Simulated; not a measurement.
The numbers below are computed, except where a source is named.
All-electron atom: neutral tungsten in [Kr] 4d10 4f14 5s2 5p5 5d4 6s2 6d1 (not the ground configuration).

Level of theory: Dirac Kohn-Sham, PW91, spin-unpolarised, spherical densities, finite nucleus; open shells fill j = l - 1/2 first; Fermi nuclear charge, rms radius 5.3658 fm (a radial shooting solver on a logarithmic mesh with Libxc functionals).

Energy parts (hartree):
part                       energy
total                 -16163.4064
kinetic                18202.3230
electron-nucleus      -40341.5929
Hartree                 6302.1549
exchange-correlation    -326.2914

Orbitals (lengths in bohr, moments of r in powers of bohr; <r^-3> diverges for s and p1/2):
orbital,occ.,eigenvalue (hartree),<r^-3>,<1/r>
1s1/2,2,-2549.952,-,87.04
2s1/2,2,-440.1343,-,21.18
2p1/2,2,-421.0222,-,21.16
2p3/2,4,-371.2969,16330,17.77
3s1/2,2,-101.6245,-,7.776
3p1/2,2,-93.08674,-,7.693
3p3/2,4,-82.33473,3694,6.818
3d3/2,4,-67.91523,638.6,6.711
3d5/2,6,-65.57678,543.1,6.504
4s1/2,2,-21.23794,-,3.268
4p1/2,2,-17.69288,-,3.158
4p3/2,4,-15.20072,856.6,2.853
4d3/2,4,-9.36819,129.8,2.638
4d5/2,6,-8.90896,108.0,2.565
5s1/2,2,-3.22421,-,1.272
5p1/2,2,-2.16433,-,1.144
5p3/2,3,-1.79338,125.4,1.038
4f5/2,6,-1.61026,19.70,2.105
4f7/2,8,-1.52770,18.76,2.074
5d3/2,4,-0.43382,9.572,0.7187
5d5/2,0,-0.40104,7.727,0.6939
6s1/2,2,-0.38190,-,0.4453
6d3/2,1,-0.02657,0.1568,0.1196
6d5/2,0,-0.02602,0.1316,0.1174

The highest occupied level is 6d3/2 at -0.723 eV. The configuration is held as typed, so some empty levels lie below it. The density falls to 0.001 e/bohr^3 at r = 4.50 bohr. The electron density at the nucleus is 1.425e+06 e/bohr^3.

Run time: the run behind this took 0.25 s of wall time on one thread (processor not recorded).
